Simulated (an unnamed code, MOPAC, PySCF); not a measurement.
Isomers of CH4S3. Gas-phase values, no solvent. One relaxed conformer stands for each flexible species; it need not be the lowest. Strings in code marks are SMILES.

Quantity: electronic energy of isomers of CH4S3 relative to `CSSS` (C–S–S–S torsion 83°, S–S–S–H torsion -91°), in kcal/mol. Semi-empirical values (MOPAC) are differences of heats of formation.

Level 1: frozen-core MP2/cc-pVTZ // B3LYP-D3(BJ)/def2-TZVP (unnamed code)
Level 2: PBE/6-31G* // B3LYP-D3(BJ)/def2-TZVP (PySCF)
Level 3: HF/cc-pVTZ // B3LYP-D3(BJ)/def2-TZVP (unnamed code)
Level 4: PM3 // B3LYP-D3(BJ)/def2-TZVP (MOPAC)

```tsv
species	level 2	level 3	level 4
`SCSS`	9.35	6.45	5.52
`SC(S)S`	19.8	17.4	12.8
```

What does level 1 give for each?


- `SCSS`: 6.68
- `SC(S)S`: 15.0
